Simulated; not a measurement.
Results of a calculation; reference values are marked as such.
Problem. Ionisation of Ac, [Rn] 6d1 7s2, to Ac+, [Rn] 7s2, under several functionals. Scalar-relativistic Kohn-Sham, spin-polarised, spherical densities, finite nucleus; open shells are filled with parallel spins first (spin-orbit coupling, left out, can overturn this in heavy ions); a radial shooting solver on a logarithmic mesh with Libxc functionals. The NIST Atomic Spectra Database gives 5.380 eV (measured). Rank these functionals by the error of their Delta-SCF ionisation energy: MS2 meta-GGA; r2SCAN; exchange-only r2SCAN.

Solution. From best to worst: MS2 meta-GGA 5.263 eV (-0.117); r2SCAN 5.144 eV (-0.237); exchange-only r2SCAN 4.271 eV (-1.109). Open shells are spherical and high-spin; term and fine-structure splittings are not resolved. Spin-orbit splitting is averaged out at the scalar-relativistic level.

Timing: 6 timed runs behind this needed 0.28 to 0.37 s of wall time each (median 0.29 s), on one thread of Intel Xeon Platinum 8375C. The hosts were shared, so the times are rough.
